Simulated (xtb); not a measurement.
Ag, charge -1, triplet (GFN-xTB shapes and energies of metal compounds can be far from the true ones) (another spin typed on purpose, not shown lowest); GFN1-xTB in xtb 6.7.1.

Here is a job for xtb.
```
$ xtb mol.xyz --gfn 1 --chrg -1 --uhf 2 --json

# file mol.xyz
1

Ag     0.00000000     0.00000000     0.00000000
```

The log (banner, timings and long lists left out):

```
   ID    Z sym.   atoms
    1   47 Ag     1

           -------------------------------------------------
          |                Calculation Setup                |
           -------------------------------------------------

           -------------------------------------------------
          |                 G F N 1 - x T B                 |
           -------------------------------------------------

          ...................................................
          :                      SETUP                      :
          :.................................................:
          :  # basis functions                  10          :
          :  # atomic orbitals                   9          :
          :  # shells                            3          :
          :  # electrons                        12          :
          :  # halogen bonds                     0          :
          :  max. iterations                   250          :
          :  Hamiltonian                  GFN1-xTB          :
          :  restarted?                      false          :
          :  GBSA solvation                  false          :
          :  PC potential                    false          :
          :  electronic temp.          300.0000000     K    :
          :  accuracy                    1.0000000          :
          :  -> integral cutoff          0.2500000E+02      :
          :  -> integral neglect         0.1000000E-07      :
          :  -> SCF convergence          0.1000000E-05 Eh   :
          :  -> wf. convergence          0.2000000E-04 e    :
          :  Broyden damping             0.4000000          :
          :  net charge                         -1          :
          :  unpaired electrons                  2          :
          ...................................................

 iter      E             dE          RMSdq      gap      omega  full diag
   1     -3.7016855 -0.370169E+01  0.156E+01    0.00       0.0  T
   2     -3.7016855  0.000000E+00  0.125E+01    0.00       0.0  T
   3     -3.7016855  0.000000E+00  0.960E+00    0.00       0.0  T
   4     -3.7016855  0.000000E+00  0.768E+00    0.00       0.0  T
   5     -3.7016855  0.000000E+00  0.615E+00    0.00       0.0  T
   6     -3.7016855  0.000000E+00  0.492E+00    0.00       0.0  T
   7     -3.7016855  0.000000E+00  0.393E+00    0.00       0.0  T
   8     -3.7016855  0.000000E+00  0.315E+00    0.00       0.0  T
   9     -3.7016855  0.000000E+00  0.252E+00    0.00       0.0  T
  10     -3.7016855  0.000000E+00  0.201E+00    0.00       0.0  T
  11     -3.7016855  0.000000E+00  0.161E+00    0.00       0.0  T
  12     -3.7016855  0.000000E+00  0.129E+00    0.00       0.0  T
  13     -3.7016855  0.000000E+00  0.103E+00    0.00       0.0  T
  14     -3.7016855  0.000000E+00  0.825E-01    0.00       0.0  T
  15     -3.7016855  0.000000E+00  0.660E-01    0.00       0.0  T
  16     -3.7016855  0.000000E+00  0.528E-01    0.00       0.0  T
  17     -3.7016855  0.000000E+00  0.422E-01    0.00       0.0  T
  18     -3.7016855  0.000000E+00  0.338E-01    0.00       0.0  T
  19     -3.7016855  0.000000E+00  0.270E-01    0.00       0.0  T
  20     -3.7016855  0.000000E+00  0.216E-01    0.00       0.0  T
  21     -3.7016855  0.000000E+00  0.173E-01    0.00       0.0  T
  22     -3.7016855  0.000000E+00  0.138E-01    0.00       0.0  T
  23     -3.7016855  0.000000E+00  0.111E-01    0.00       0.0  T
  24     -3.7016855  0.000000E+00  0.886E-02    0.00       0.0  T
  25     -3.7016855  0.000000E+00  0.709E-02    0.00       0.0  T
  26     -3.7016855  0.000000E+00  0.567E-02    0.00       0.0  T
  27     -3.7016855  0.000000E+00  0.453E-02    0.00       0.0  T
  28     -3.7016855  0.000000E+00  0.363E-02    0.00       0.0  T
  29     -3.7016855  0.000000E+00  0.290E-02    0.00       0.0  T
  30     -3.7016855  0.000000E+00  0.232E-02    0.00       0.0  T
  31     -3.7016855  0.000000E+00  0.186E-02    0.00       0.0  T
[...]
  45     -3.7016855  0.000000E+00  0.817E-04    0.00       0.0  T
  46     -3.7016855  0.000000E+00  0.653E-04    0.00       0.0  T
  47     -3.7016855  0.000000E+00  0.523E-04    0.00       0.0  T
  48     -3.7016855  0.000000E+00  0.418E-04    0.00       0.0  T
  49     -3.7016855  0.000000E+00  0.335E-04    0.00       0.0  T
  50     -3.7016855  0.000000E+00  0.268E-04    0.00       0.0  T
  51     -3.7016855  0.000000E+00  0.214E-04    0.00       0.0  T
  52     -3.7016855  0.000000E+00  0.171E-04    0.00       0.0  T
  53     -3.7016855  0.000000E+00  0.137E-04    0.00       0.0  T

   *** convergence criteria satisfied after 53 iterations ***

 transition dipole moment (au) for excitation:           6           7
     X       Y       Z
  -1.6554   0.0000   0.0000  total (au/Debye):    1.655   4.208
 dE (eV)             :    1.717
 oscillator strength :  0.16300E+00

         :::::::::::::::::::::::::::::::::::::::::::::::::::::
         ::                     SUMMARY                     ::
         :::::::::::::::::::::::::::::::::::::::::::::::::::::
         :: total energy              -3.701685491643 Eh    ::
         :: gradient norm              0.000000000000 Eh/a0 ::
         :: HOMO-LUMO gap              0.000000000000 eV    ::
         ::.................................................::
         :: SCC energy                -3.701685491643 Eh    ::
         :: -> electrostatic           0.186588708635 Eh    ::
         :: repulsion energy           0.000000000000 Eh    ::
         :: dispersion energy          0.000000000000 Eh    ::
         :: halogen bond corr.         0.000000000000 Eh    ::
         :: add. restraining           0.000000000000 Eh    ::
         :: total charge              -1.000000000000 e     ::
         :::::::::::::::::::::::::::::::::::::::::::::::::::::

           -------------------------------------------------
          |                Property Printout                |
           -------------------------------------------------

    * Orbital Energies and Occupations

         #    Occupation            Energy/Eh            Energy/eV
      -------------------------------------------------------------
         1        2.0000            0.0593827               1.6159
         2        2.0000            0.0593827               1.6159
         3        2.0000            0.0593827               1.6159
         4        2.0000            0.0593827               1.6159
         5        2.0000            0.0593827               1.6159
         6        1.0000            0.2311426               6.2897
         7        0.3333            0.2942320               8.0065 (HOMO)
         8        0.3333            0.2942320               8.0065 (LUMO)
         9        0.3333            0.2942320               8.0065
      -------------------------------------------------------------
                  HL-Gap            0.0000000 Eh            0.0000 eV
             Fermi-level            0.2194181 Eh            5.9707 eV

  Mulliken/CM5 charges         n(s)   n(p)   n(d)
     1Ag   -1.00000 -1.00000   1.000  1.000 10.000

Wiberg/Mayer (AO) data.
largest (>0.10) Wiberg bond orders for each atom

 ---------------------------------------------------------------------------
     #   Z sym  total        # sym  WBO       # sym  WBO       # sym  WBO
 ---------------------------------------------------------------------------
     1  47 Ag   0.000
 ---------------------------------------------------------------------------

 dipole moment from electron density (au)
     X       Y       Z
   0.0000   0.0000   0.0000  total (Debye):    0.000

           -------------------------------------------------
          | TOTAL ENERGY               -3.701685491643 Eh   |
          | GRADIENT NORM               0.000000000000 Eh/α |
          | HOMO-LUMO GAP               0.000000000000 eV   |
           -------------------------------------------------

normal termination of xtb
```
